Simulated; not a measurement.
**Interaction energy ladder**

The pair of CO (SMILES [C-]#[O+], atoms 1–2) and SiH₃Cl (SMILES [SiH3]Cl, atoms 3–7), both closed shells, in one local arrangement (a lower one may exist), relaxed at PBE0-D4/def2-TZVP:

| atom | x (Å) | y (Å) | z (Å) |
| --- | --- | --- | --- |
| C1 | -0.5237 | -0.2060 | -3.3866 |
| O2 | -0.3574 | -0.1473 | -2.2767 |
| Si3 | 0.1557 | 0.0621 | 1.0023 |
| Cl4 | 0.4747 | 0.1953 | 3.0288 |
| H5 | -1.0987 | 0.7792 | 0.6811 |
| H6 | 0.0445 | -1.3694 | 0.6423 |
| H7 | 1.3050 | 0.6861 | 0.3088 |

Program: an electronic-structure code. Basis: def2-TZVPPD, with def2-QZVPPD for the basis limit. Cores are frozen in the correlated methods. B3LYP uses VWN-RPA correlation. Extrapolation: Hartree–Fock as exp(−7.88 √X), correlation as X^−2.97. Interaction energies count from these two fragments, frozen as in the pair, with the counterpoise correction; negative means bound.

Problem. What is the interaction energy by CCSD(T) at an estimated basis limit (MP2 extrapolated from triple and quadruple zeta, plus CCSD(T) − MP2 in triple zeta)? (To be estimated.)

Solution. The calculation gives: -0.90 kcal/mol. Hartree–Fock alone gives -0.09 kcal/mol at the basis limit. It counts from the two fragments frozen as in the pair.

The same quantity by other methods in triple zeta, and each one's difference from that estimate:
| method | E_int (kcal/mol) | difference |
| --- | --- | --- |
| PBE-D4 | -0.91 | -0.01 |
| revPBE-D4 | -0.57 | 0.33 |
| BLYP-D4 | -0.59 | 0.31 |
| r2SCAN-D4 | -0.78 | 0.13 |
| B97M-V | -0.88 | 0.03 |
| PBE0-D4 | -0.89 | 0.01 |
| B3LYP-D4 | -0.80 | 0.11 |
| HSE06-D4 | -0.89 | 0.01 |
| wB97X-V | -0.94 | -0.03 |
| wB97M-V | -0.89 | 0.02 |
| B2PLYP | -0.33 | 0.57 |
| HF | -0.08 | 0.83 |
| MP2 | -0.72 | 0.18 |
| CCSD | -0.66 | 0.24 |
| CCSD(T) | -0.78 | 0.13 |
Differences are method less estimate.

Basis-set superposition shift (counterpoise-corrected less uncorrected): CCSD(T) 0.38; MP2 0.38; HF 0.06; PBE0-D4 0.07; wB97M-V 0.06 kcal/mol.

The T1 diagnostic stays at or below 0.020.

For scale, one of the runs: CCSD(T)/def2-TZVPPD, 227 basis functions, launched by `dft run in.yaml --threads 4 --pin off --events-out ev --progress --plain --max-ram 9574MiB`. Time: 36 s of wall clock on 4 CPU threads of an Intel Xeon Platinum 8488C; the host was shared. Peak host memory: 3.6 GiB.
